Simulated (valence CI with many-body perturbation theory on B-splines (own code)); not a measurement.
**Bh44+: what each term of the Hamiltonian does**

Calculated by valence CI with perturbative core correlation (CI+MBPT): three valence electrons over a frozen Dirac-Fock core [Kr] 4d10 4f14, radial functions for each j: 11 s, 11 p, 9 d, 7 f, 5 g, 2 h, 1 i, with the one-electron correlation potential Σ1, the two-electron term Σ2, the three-electron term Σ3, Breit, model QED; selected CI, second order for the rest (own B-spline code, finite nucleus).

No measured spectrum was set against this ion. As an estimate, large intervals hold to a few tenths of a per cent, small ones and those within an open d or f shell to about a per cent. The list stops below the first excitations out of the core. The start configuration was taken from a lighter ion of the sequence.

Each rung adds one term. CI alone is the Dirac-Coulomb CI over the frozen core; QED comes last and gives the full result, which names the levels. Energies are above (5s^2 5p1/2) J=1/2 on the same rung, in cm⁻¹.

Levels are named by their leading jj configuration (3d3/2^4 stands for four electrons in 3d with j = 3/2), which in mixed levels can hold well under half, so a name can repeat and another be missing. Letters in brackets count levels of one name in rising energy.

| Level | CI alone | + Σ1 | + Σ2 | + Σ3 | + Breit | Full |
| --- | --- | --- | --- | --- | --- | --- |
| (5s 5p1/2^2) J=1/2 | 818507 | 817886 | 818702 | 818712 | 829162 | 817212 |
| (5s^2 5p3/2) J=3/2 | 1624010 | 1632170 | 1635350 | 1635410 | 1618090 | 1618230 |
| (5s 5p1/2 5p3/2) J=3/2 [a] | 2343210 | 2350680 | 2361540 | 2361750 | 2354790 | 2343030 |
| (5s 5p1/2 5p3/2) J=5/2 | 2405560 | 2413090 | 2419920 | 2420070 | 2412750 | 2401030 |
| (5s 5p1/2 5p3/2) J=3/2 [b] | 2482900 | 2490490 | 2490380 | 2490410 | 2483080 | 2471500 |
| (5s 5p1/2 5p3/2) J=1/2 | 2491850 | 2499400 | 2495460 | 2495550 | 2488500 | 2476800 |

Question: How does the ionisation energy move along the ladder, and which term matters most?

Answer: CI alone 1937.6, + Σ1 1941.1, + Σ2 1941.7, + Σ3 1941.6, + Breit 1937.9, + QED 1937.6 eV. The largest step is Breit, -3.7 eV, with Σ1 about as large (3.5).

Run time: the calculation behind this took 46 s of wall time on one thread of AMD EPYC 9B45 (Zen 5). The host was shared with other jobs, which can slow a run.
